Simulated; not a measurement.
Computed with an electronic-structure code on PBE0-D4/def2-TZVP structures; ΔE is electronic, products minus reactants. CCSD(T)/CBS is the MP2 limit (def2-TZVPP, def2-QZVPP) plus CCSD(T) − MP2 in def2-TZVPP, frozen cores. Functionals use def2-TZVPP. One conformer a species, not always the lowest.

Reaction (isomerisation): `C=C[SiH2]NC` → `CC(=N)C[SiH3]`

```tsv
level	ΔE (kcal/mol)
ωB97M-V	4.4
B2PLYP	5.0
SCS-MP2/def2-TZVPP	4.6
HF/CBS(def2)	7.2
```

Q: What does CCSD(T)/CBS give? (An estimate is asked.)

A: the program gave: +5.1 kcal/mol. The listed levels differ from it by -0.7, -0.1, -0.5, 2.1 kcal/mol.

Largest T1 diagnostic among the species: 0.012.

From PBE to PBE0 (25 % exact exchange), in def2-TZVPP and without D4, ΔE moves by +1.0 kcal/mol. In def2-TZVPP, CCSD(T) changes the Hartree–Fock value by −2.9 kcal/mol (the triples alone add −0.7 kcal/mol) and MP2 changes it by −2.8 kcal/mol.

CCSD(T)/CBS has its own doubt, a few kJ/mol and more with outer-core shells, so smaller differences from it don't rank the levels.

Wall times of runs on species here (14 atoms): PBE0-D4/def2-TZVPP single point (2 runs), 2 to 5.5 s each; CCSD(T)/def2-TZVPP single point (2 runs), 2.3 to 5.3 min each. They ran on 4 threads of Arm Neoverse V1 or Intel Xeon 6975P-C. The hosts were shared with other jobs. The program was a development build.
